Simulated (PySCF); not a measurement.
C2H8AlFO (SMILES O.[CH3][Al]([CH3])[F]), singlet, at a GFN2-xTB geometry (such geometries of metal compounds can be far from the true shape). Base run: B3LYP/6-31G, polarisability (PySCF).

The PySCF input:
```python
from pyscf import gto, scf, dft
from pyscf.prop import polarizability

mol = gto.M(
    atom='''
Al    0.200979    0.171223   -0.000405
F     1.104581   -0.678874   -1.133715
C     0.761664    0.003247    1.910515
H     1.167319   -0.978499    2.171286
H    -0.053133    0.200576    2.611222
H     1.543972    0.724195    2.158769
C    -0.768301    1.793039   -0.651872
H    -1.632546    2.048212   -0.033979
H    -1.132294    1.711645   -1.680107
H    -0.123118    2.674398   -0.633272
O    -1.174336   -1.238798   -0.164103
H    -2.036444   -1.482419    0.180484
H    -0.853204   -1.881471   -0.804745
''',
    basis='6-31g',
    charge=0,
    spin=0,
    verbose=4,
)

mf = dft.RKS(mol)
mf.xc = 'b3lyp'
mf.kernel()
alpha = mf.Polarizability().polarizability()[2, 2]
print('alpha_zz =', alpha)
```

The base run was repeated with changes; each row names its change, and settings that it needs were set with it.

| change | alpha_zz (bohr³) | basis functions | core-seconds (rough) |
|---|---|---|---|
| base | 46.16 | 65 | 20 |
| finite field (a.u.) = 2e-4; conv_tol = 1e-11 | 46.16 | 65 | 20 |
| basis = 6-31+G* | 57.56 | 110 | 40 |
| finite field (a.u.) = 0.005; conv_tol = 1e-11 | 46.17 | 65 | 20 |
| finite field (a.u.) = 0.001; conv_tol = 1e-11 | 46.16 | 65 | 20 |
| basis = def2-SVP | 49.08 | 114 | 50 |
| finite field (a.u.) = 0.05; conv_tol = 1e-11 | 47.53 | 65 | 30 |
| finite field (a.u.) = 0.02; conv_tol = 1e-11 | 46.34 | 65 | 30 |
| basis = 6-31G* | 47.85 | 90 | 30 |
| functional = pbe | 48.05 | 65 | 20 |
| finite field (a.u.) = 2e-4; conv_tol = 1e-6 | 40.39 | 65 | 10 |
| functional = hf | 41.90 | 65 | 3 |

Finite-field rows take the second difference of the energy in a field along z; a small field with loose convergence shows SCF noise divided by the square of the field, and a large one adds hyperpolarisability.
